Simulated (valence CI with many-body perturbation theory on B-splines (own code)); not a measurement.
**Forbidden lines of Db C**

Method: relativistic CI+MBPT: four valence electrons over a frozen Dirac-Fock core [He], radial functions for each j: 11 s, 11 p, 10 d, 8 f, 5 g, 2 h, with the one-electron correlation potential Σ1, the two-electron term Σ2, the three-electron term Σ3, Breit, model QED; selected CI, second order for the rest (own B-spline code, finite nucleus).

The last digits are not significant, and no measured levels were compared; by estimate large intervals hold to a few tenths of a per cent, small ones and those within an open d or f shell to about a per cent. Among the levels kept, up to 1400 cm⁻¹ of a level comes from second order outside the variational space, and about a tenth of that is noise between levels of different J, which matters for small intervals.

Lines 1 to 50 of 114 in falling wavelength, among levels below 37037 eV, chosen from the decays that carry over 1 % of a level's rate. Wavelengths and rates use the calculated energies. Electric multipoles are in the length gauge, E1 and E2 with the static RPA response of the core. Weak lines are less certain than strong ones. Lines between different terms over intervals too small for the method are left out, as are lines whose strength nearly cancels. The highest levels of a list are the least certain.

Levels are named by their leading jj configuration (3d3/2^4 stands for four electrons in 3d with j = 3/2), which in mixed levels can hold well under half, so a name can repeat and another be missing. Letters in brackets count levels of one name in rising energy.

| λ vac (nm) | Upper | Lower | Type | A (s⁻¹) | Branch % |
| --- | --- | --- | --- | --- | --- |
| 0.3984 | (2s 2p1/2 2p3/2 3d5/2) J=5 | (2s 2p1/2 2p3/2 3s) J=3 | E2 | 3.30e+10 | 1.1 |
| 0.1584 | (2s 2p1/2 2p3/2 3p3/2) J=3 [a] | (2s 2p1/2^2 3p3/2) J=2 | M1 | 2.22e+12 | 1.4 |
| 0.1583 | (2s 2p1/2 2p3/2 3d5/2) J=4 [a] | (2s 2p1/2^2 3d5/2) J=3 | M1 | 2.25e+12 | 1.6 |
| 0.1583 | (2s 2p1/2 2p3/2^2) J=2 [a] | (2s 2p1/2^2 2p3/2) J=2 | M1 | 2.98e+12 | 2.1 |
| 0.1578 | (2s^2 2p1/2 2p3/2) J=1 | (2s^2 2p1/2^2) J=0 | M1 | 2.59e+12 | 100.0 |
| 0.1576 | (2s 2p1/2 2p3/2 3d5/2) J=5 | (2s 2p1/2^2 3d5/2) J=3 | E2 | 6.53e+10 | 2.2 |
| 0.1575 | (2s^2 2p1/2 2p3/2) J=2 | (2s^2 2p1/2^2) J=0 | E2 | 6.83e+10 | 100.0 |
| 0.1562 | (2s^2 2p3/2 3p1/2) J=1 | (2s^2 2p1/2 3p1/2) J=0 | M1 | 1.33e+12 | 2.1 |
| 0.1559 | (2s^2 2p3/2^2) J=2 | (2s^2 2p1/2 2p3/2) J=2 | M1 | 2.00e+12 | 23.8 |
| 0.1559 | (2s^2 2p3/2^2) J=2 | (2s^2 2p1/2 2p3/2) J=2 | E2 | 1.25e+11 | 1.5 |
| 0.1557 | (2s^2 2p3/2^2) J=2 | (2s^2 2p1/2 2p3/2) J=1 | M1 | 1.98e+12 | 23.6 |
| 0.1554 | (2s^2 2p3/2 3p3/2) J=1 | (2s^2 2p1/2 3p3/2) J=1 | M1 | 1.68e+12 | 1.4 |
| 0.1553 | (2s^2 2p3/2 3p3/2) J=3 | (2s^2 2p1/2 3p3/2) J=2 | M1 | 2.02e+12 | 1.8 |
| 0.1552 | (2s^2 2p3/2 3d5/2) J=4 | (2s^2 2p1/2 3d5/2) J=3 | M1 | 2.01e+12 | 18.0 |
| 0.1542 | (2s^2 2p3/2 3p1/2) J=2 | (2s^2 2p1/2 3p1/2) J=1 | M1 | 2.01e+12 | 3.5 |
| 0.1542 | (2s^2 2p3/2 3p1/2) J=1 | (2s^2 2p1/2 3p1/2) J=1 | M1 | 6.70e+11 | 1.1 |
| 0.1538 | (2s^2 2p3/2^2) J=0 | (2s^2 2p1/2 2p3/2) J=2 | E2 | 1.89e+11 | 2.2 |
| 0.1536 | (2s^2 2p3/2^2) J=0 | (2s^2 2p1/2 2p3/2) J=1 | M1 | 4.09e+12 | 47.2 |
| 0.1535 | (2s^2 2p3/2 3p3/2) J=0 | (2s^2 2p1/2 3p3/2) J=1 | M1 | 2.05e+12 | 1.5 |
| 0.1476 | (2s 2p1/2^2 2p3/2) J=2 | (2s^2 2p1/2^2) J=0 | M2 | 1.62e+10 | 18.4 |
| 0.07131 | (2s 2p1/2^2 3p1/2) J=0 | (2s 2p1/2^2 2p3/2) J=1 | M1 | 2.57e+12 | 8.3 |
| 0.07082 | (2s^2 2p3/2 3p1/2) J=2 | (2s^2 2p3/2^2) J=0 | E2 | 4.16e+12 | 7.2 |
| 0.07081 | (2s^2 2p3/2 3p1/2) J=1 | (2s^2 2p3/2^2) J=0 | M1 | 8.49e+11 | 1.3 |
| 0.07074 | (2s^2 2p1/2 3p1/2) J=1 | (2s^2 2p1/2 2p3/2) J=2 | E2 | 1.07e+13 | 42.0 |
| 0.07074 | (2s^2 2p1/2 3p1/2) J=1 | (2s^2 2p1/2 2p3/2) J=2 | M1 | 2.18e+12 | 8.5 |
| 0.07071 | (2s 2p1/2^2 3p1/2) J=0 | (2s 2p1/2^2 2p3/2) J=2 | E2 | 2.14e+13 | 69.5 |
| 0.07069 | (2s^2 2p1/2 3p1/2) J=1 | (2s^2 2p1/2 2p3/2) J=1 | E2 | 1.07e+13 | 42.0 |
| 0.07069 | (2s^2 2p1/2 3p1/2) J=1 | (2s^2 2p1/2 2p3/2) J=1 | M1 | 4.39e+11 | 1.7 |
| 0.07038 | (2s^2 2p3/2 3p1/2) J=2 | (2s^2 2p3/2^2) J=2 | E2 | 1.50e+13 | 25.9 |
| 0.07038 | (2s^2 2p3/2 3p1/2) J=2 | (2s^2 2p3/2^2) J=2 | M1 | 1.30e+12 | 2.2 |
| 0.07038 | (2s^2 2p3/2 3p1/2) J=1 | (2s^2 2p3/2^2) J=2 | E2 | 1.08e+13 | 17.0 |
| 0.07038 | (2s^2 2p3/2 3p1/2) J=1 | (2s^2 2p3/2^2) J=2 | M1 | 2.16e+12 | 3.4 |
| 0.07033 | (2s^2 2p1/2 3p1/2) J=0 | (2s^2 2p1/2 2p3/2) J=2 | E2 | 2.14e+13 | 44.7 |
| 0.07028 | (2s^2 2p1/2 3p1/2) J=0 | (2s^2 2p1/2 2p3/2) J=1 | M1 | 2.53e+12 | 5.3 |
| 0.06296 | (2s 2p1/2 2p3/2 3p3/2) J=4 | (2s 2p1/2 2p3/2^2) J=2 [b] | E2 | 1.07e+12 | 1.2 |
| 0.06285 | (2s 2p1/2^2 3p3/2) J=2 | (2s 2p1/2^2 2p3/2) J=1 | E2 | 3.51e+12 | 1.7 |
| 0.06242 | (2s 2p1/2 2p3/2 3p3/2) J=4 | (2s 2p1/2 2p3/2^2) J=3 | E2 | 8.19e+12 | 9.2 |
| 0.06241 | (2s^2 2p3/2 3p3/2) J=2 | (2s^2 2p3/2^2) J=0 | E2 | 5.01e+12 | 4.3 |
| 0.06240 | (2s 2p1/2 2p3/2 3p3/2) J=3 [a] | (2s 2p1/2 2p3/2^2) J=2 [a] | E2 | 8.11e+12 | 5.2 |
| 0.06239 | (2s 2p1/2 2p3/2 3p3/2) J=0 [b] | (2s 2p1/2 2p3/2^2) J=2 [b] | E2 | 1.45e+13 | 2.3 |
| 0.06238 | (2s 2p1/2^2 3p3/2) J=2 | (2s 2p1/2^2 2p3/2) J=2 | E2 | 8.54e+12 | 4.0 |
| 0.06235 | (2s 2p1/2 2p3/2 3p3/2) J=1 [d] | (2s 2p1/2 2p3/2^2) J=1 [a] | E2 | 7.23e+12 | 1.0 |
| 0.06235 | (2s 2p1/2 2p3/2 3p3/2) J=1 [d] | (2s 2p1/2 2p3/2^2) J=2 [b] | E2 | 8.05e+12 | 1.2 |
| 0.06234 | (2p1/2^2 2p3/2 3p3/2) J=0 | (2p1/2^2 2p3/2^2) J=2 | E2 | 2.23e+13 | 1.1 |
| 0.06233 | (2s^2 2p1/2 3p3/2) J=2 | (2s^2 2p1/2 2p3/2) J=2 | E2 | 8.69e+12 | 9.2 |
| 0.06232 | (2s^2 2p1/2 3p3/2) J=1 | (2s^2 2p1/2 2p3/2) J=2 | E2 | 6.23e+12 | 7.4 |
| 0.06229 | (2s^2 2p1/2 3p3/2) J=2 | (2s^2 2p1/2 2p3/2) J=1 | E2 | 3.76e+12 | 4.0 |
| 0.06228 | (2s^2 2p1/2 3p3/2) J=1 | (2s^2 2p1/2 2p3/2) J=1 | E2 | 6.28e+12 | 7.4 |
| 0.06223 | (2s^2 2p3/2 3p3/2) J=3 | (2s^2 2p3/2^2) J=2 | E2 | 1.00e+13 | 8.7 |
| 0.06223 | (2s^2 2p3/2 3p3/2) J=1 | (2s^2 2p3/2^2) J=2 | E2 | 9.99e+12 | 8.6 |

Run time: the calculation behind this took 2.8 min of wall time on one thread of Arm Neoverse N1. The host was shared, so the time is rough.
